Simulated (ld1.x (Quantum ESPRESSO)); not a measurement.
## Cutoff test, Cd, TM semilocal

| Item | Value |
| --- | --- |
| Element | Cd |
| Generator | ld1.x (Quantum ESPRESSO) 7.5 |
| Type | norm-conserving Troullier–Martins (semilocal form) |
| Functional | LDA (PZ) |
| Relativity | scalar-relativistic |
| Frozen core | [Ar] 3d10 |
| Valence charge | 20 |
| Reference configuration | 4s2 4p6 4d10 5s2 5p0 |
| Partial waves | 4s (bound): rc 0.90 bohr; 4p (bound): rc 1.35 bohr; 4d (bound): rc 1.05 bohr |
| Local potential | the d channel |
| Core correction | none |

Occupied shells without a wave of their own: 5s. They enter only through the test configuration that unscreens the potential.

The pseudo-atom Hamiltonian at the reference potential is diagonalised in spherical Bessel functions j_l(qr) that vanish at 20 bohr, with q² up to the cutoff. All-electron valence levels (Ry): 4s -7.7793, 5s -0.4381, 4p -4.9234, 5p -0.0978, 4d -0.8743.

**Question.** How do the lowest levels (Ry) of each channel move with the cutoff, and are there ghosts?

**Answer.**

```
cutoff (Ry)     s #1     s #2     p #1     p #2     d #1    d #2  Σ f·Δε (mRy)
          8  -6.1807  -0.3025  -2.6193  -0.0221   0.0579  0.1176       26630.3
         18  -6.3847  -0.3251  -4.5118  -0.0775  -0.1652  0.0693       12590.8
         35  -7.2662  -0.3895  -4.9135  -0.1023  -0.6538  0.0663        3403.1
         55  -7.6904  -0.4357  -4.9176  -0.1030  -0.8428  0.0659         548.0
         90  -7.7209  -0.4409  -4.9232  -0.1032  -0.8734  0.0658         136.9
        140  -7.7714  -0.4448  -4.9234  -0.1032  -0.8742  0.0658          18.4
        230  -7.7779  -0.4456  -4.9234  -0.1032  -0.8743  0.0658           3.4
        400  -7.7794  -0.4457  -4.9234  -0.1032  -0.8743  0.0658           0.0
```

Result: no extra level below or beside the all-electron valence levels (s, p, d tested); the semilocal form is local in each channel, so this says nothing of the separable form that plane-wave codes build from it; 10 mRy is reached at 160 Ry and 1 mRy at 300 Ry.

Its largest configuration-test error is -626 meV.

Timing: the calculation behind this took 2.3 s of wall time on one thread (processor not recorded).
